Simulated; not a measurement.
`C[O][Mo](=[O])(=[O])[OH]` and `C[O][Mo](=[O])(=[O])[F]` differ in one atom or group.

PBE0-D4/def2-TZVP geometries, multiplicity 1. Each molecule was computed in one conformer, which needn't be the lowest.

Elements past krypton have def2 core potentials.

| property | `C[O][Mo](=[O])(=[O])[OH]` |
| --- | --- |
| HOMO–LUMO gap (B3LYP/def2-TZVPP) / eV | 6.52 |
| HOMO–LUMO gap (ωB97M-V/def2-TZVPP) / eV | 11.52 |
| size of the dipole moment (B3LYP/def2-TZVPP) / D | 3.04 |
| ideal-gas entropy at 298 K and 1 bar (rigid rotor, harmonic PBE0-D4/def2-TZVP) / J/(mol·K) | 385 |
| HOMO–LUMO gap (PBE0/def2-TZVPP) / eV | 7.01 |
| HOMO–LUMO gap (PBE/def2-TZVPP) / eV | 4.64 |

Problem. What does the change do to each property? (An estimate is asked.)

Solution. Computed: 
| property | `C[O][Mo](=[O])(=[O])[F]` | shift |
| --- | --- | --- |
| HOMO–LUMO gap (B3LYP/def2-TZVPP) / eV | 6.41 | -0.11 |
| HOMO–LUMO gap (ωB97M-V/def2-TZVPP) / eV | 11.43 | -0.09 |
| size of the dipole moment (B3LYP/def2-TZVPP) / D | 3.74 | 0.70 |
| ideal-gas entropy at 298 K and 1 bar (rigid rotor, harmonic PBE0-D4/def2-TZVP) / J/(mol·K) | 377 | -8 |
| HOMO–LUMO gap (PBE0/def2-TZVPP) / eV | 6.91 | -0.10 |
| HOMO–LUMO gap (PBE/def2-TZVPP) / eV | 4.56 | -0.08 |

With PBE0 the HOMO falls by 0.36 eV and the LUMO falls by 0.46 eV, so the gap narrows by about 0.10 eV. PBE moves the HOMO by -0.34 eV and ωB97M-V by -0.36 eV. The zero-point energy changes by -28.7 kJ/mol with -3 modes. Dipoles are sizes alone; their direction can turn. Modes under 60 cm⁻¹, often nearly free rotors, make the harmonic entropy too high.

Positive LUMOs are unbound, so they and the gaps depend on the basis.

B3LYP here is the variant with VWN-RPA as its local correlation; programs differ in this.

Wall-clock times of runs on species here (9 to 10 atoms): PBE0-D4/def2-TZVPP single point (2 runs), 3.2 to 3.7 s each; B97M-V/def2-TZVPP single point (2 runs), 12 s each; wB97M-V/def2-TZVPP single point (2 runs), 13 to 15 s each; PBE0-D4/def2-TZVP relaxation (2 runs), 48 s each; PBE0-D4/def2-TZVP vibrational analysis (2 runs), 2.5 to 2.7 min each. They ran on 4 threads of Arm Neoverse V1 or Arm Neoverse V2. The hosts were shared, and the program was a development build.
